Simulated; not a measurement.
Reactions of C$_{5}$H$_{12}$CdO (`[CH3][Cd][O]C(C)(C)C`).

Computed with an electronic-structure code on PBE0-D4/def2-TZVP structures; ΔE is electronic, products minus reactants. CBS: MP2 limit from def2 TZ/QZ plus the TZ coupled-cluster correction, frozen cores. This one scheme is used for every species. Elements past krypton have def2 core potentials. For Br, Cd, Ga, Ge, In outer-core shells are correlated without core-valence functions, which leaves a few kJ/mol of doubt a bond. Scalar relativity is left out up to krypton. Each species was taken in one conformer, which may not be the lowest.

Order these by ΔE at CCSD(T)/CBS, lowest first. (An estimate is asked.)
A. `[CH3][Cd][O]C(C)(C)C` + `CC(C)C(C)(C)C` → `[CH3][Cd][CH](C)C` + `CC(C)(C)OC(C)(C)C`
B. `[CH3][Cd][O]C(C)(C)C` + NH₃ → `[CH3][Cd][NH2]` + `CC(C)(C)O`
C. `[CH3][Cd][O]C(C)(C)C` + `[NH2][In]([F])[F]` → `CC(C)(C)[NH][In]([F])[F]` + `[CH3][Cd][OH]`
D. `[CH3][Cd][O]C(C)(C)C` + `[Cl][Ga]([Cl])[Br]` → `[CH3][Cd][Br]` + `CC(C)(C)[O][Ga]([Cl])[Cl]`
E. `[CH3][Cd][O]C(C)(C)C` + `CCC(C)C` → `[CH3][Cd][CH3]` + `CCC(C)OC(C)(C)C`
F. `[CH3][Cd][O]C(C)(C)C` + `CC(C)F` → `[CH3][Cd][F]` + `CC(C)OC(C)(C)C`
G. `[CH3][Cd][O]C(C)(C)C` + `[F][Ge][Cl]` → `[CH3][Cd][Cl]` + `CC(C)(C)[O][Ge][F]`

G (-1.01 eV), D (-0.83 eV), F (-0.33 eV), C (-0.14 eV), B (+0.28 eV), E (+0.72 eV), A (+1.15 eV).

Largest T1 diagnostic: 0.016, for `[NH2][In]([F])[F]`.

Wall times of runs on species here: PBE0-D4/def2-TZVP vibrational analysis (13 runs), 7.5 s to 3.5 min each. They ran on 2 to 4 threads of AMD EPYC 7R13 or Arm Neoverse V2 (where recorded), plus one NVIDIA H100 GPU for 2 of the runs. Some shared hosts and GPUs; development build.
